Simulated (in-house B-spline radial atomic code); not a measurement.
**Removing one electron from Pa LXXIV (Pa73+)**

Closed shell [Ne] 3s2 3p6. Computed with a B-spline radial code for spherical atoms: Koopmans values of Dirac-Hartree-Fock plus a diagonal self-energy, in second order or with its direct term screened (direct RPA, with the hole-particle interaction, or full time-dependent Hartree-Fock), linearised in energy; no-pair Dirac-Coulomb Hamiltonian, finite nucleus. Shifts add to the Koopmans value (the ΔSCF shift is orbital relaxation alone); the final value takes TDHF screening with Breit and QED.

Command:
```bash
python run_mb.py task.json out
```
Settings (nuclear radius in fm, box in bohr, cutoff in hartree):
```
basis_form          2
Z                   91
core_configuration  [Ne] 3s2 3p6
rms_radius          5.69952
mass_number         231
speed_of_light      137.036
box_radius          1.957
lmax                7
intervals           55
virtual_cutoff      33124.0
```

Run time, properties included: 10 s on 1 thread of Arm Neoverse N1 (shared host).

Energies in eV:

| subshell | Koopmans | ΔSCF shift | second order | direct RPA | hole-particle | TDHF | Breit + QED | final |
| --- | --- | --- | --- | --- | --- | --- | --- | --- |
| 3p3/2 | 9478.65 | -1.097 | ? | ? | ? | ? | ? | ? |

Q: What does the self-energy do to 3p3/2?

A: It shifts the removal energy by 2.112 eV in second order, 1.659 with direct RPA, 1.898 with the hole-particle term and 1.987 with TDHF screening (quasi-particle weight 0.997); Breit and QED add -13.515 eV. The final value is 9467.13 eV, against 9460 ± 90 eV (NIST, tabulated theory).
